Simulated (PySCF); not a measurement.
How do the members of this family differ from one of them?

PySCF, PBE0/def2-SVPD, density fitting, gas phase; each molecule at its own GFN2-xTB geometry, one conformer. Singlet excitations by full TDDFT with frozen cores and triplets by Tamm–Dancoff TDDFT. 

Torsions of the conformers computed, which needn't be the lowest (atom-mapped SMILES):
- `[CH2:1]=[CH:2][c:3]1[cH:4][cH:5][p:6][cH:7][cH:8]1`: C1–C2–C3–C4 0°
- `[F:1][C:2]([F:3])([F:4])[c:5]1[cH:6][cH:7][p:8][cH:9][cH:10]1`: F1–C2–C5–C6 132°
- `[CH:1]#[C:2][c:3]1[cH:4][cH:5][p:6][c:7]([CH:8]=[O:9])[cH:10]1`: P6–C7–C8–O9 180°

Reference: `C#Cc1ccpcc1`, with HOMO energy -6.88 eV, LUMO energy -2.00 eV, lowest singlet excitation 4.55 eV, lowest triplet excitation 2.79 eV, mean polarisability 109.1 au and dipole moment 1.09 D.

Changes against it:

| molecule | change | Δ HOMO energy (eV) | Δ LUMO energy (eV) | Δ lowest singlet excitation (eV) | Δ lowest triplet excitation (eV) | Δ mean polarisability (au) | Δ dipole moment (D) |
| --- | --- | --- | --- | --- | --- | --- | --- |
| FC(F)(F)c1ccpcc1 | ethynyl replaced by CF3 | -0.87 | -0.18 | +0.26 | +0.38 | -15.1 | +0.39 |
| C#Cc1ccpc(C=O)c1 | H replaced by CHO | -0.42 | -0.73 | -1.15 | -0.12 | +17.3 | +2.49 |
| Cc1ccpcc1 | ethynyl replaced by CH3 | +0.03 | +0.68 | +0.27 | +0.38 | -15.4 | +1.10 |
| [SiH3]c1ccpcc1 | ethynyl replaced by SiH3 | -0.34 | +0.25 | +0.25 | +0.36 | +0.5 | -0.05 |

Rows whose labels were lost:

| row | Δ HOMO energy (eV) | Δ LUMO energy (eV) | Δ lowest singlet excitation (eV) | Δ lowest triplet excitation (eV) | Δ mean polarisability (au) | Δ dipole moment (D) |
| --- | --- | --- | --- | --- | --- | --- |
| P | +0.27 | +0.07 | -0.19 | -0.19 | +3.7 | +0.60 |
| Q | -0.82 | -0.57 | +0.08 | +0.14 | -10.6 | +2.03 |

Question: Which row belongs to which of `C=Cc1ccpcc1` (ethynyl replaced by vinyl) and `N#Cc1ccpcc1` (ethynyl replaced by CN)?

Answer: P = `C=Cc1ccpcc1` and Q = `N#Cc1ccpcc1`. P and Q are told apart most clearly by the mean polarisability (+3.7 against -10.6 au).

Cost: 7 timed runs behind this (TDDFT PBE0/def2-SVPD; inputs of 12 to 15 atoms) took 26 to 48 s of wall time each (median 37 s), on one thread of Arm Neoverse V1 or Arm Neoverse V2 (where recorded). Some hosts were shared with other jobs.
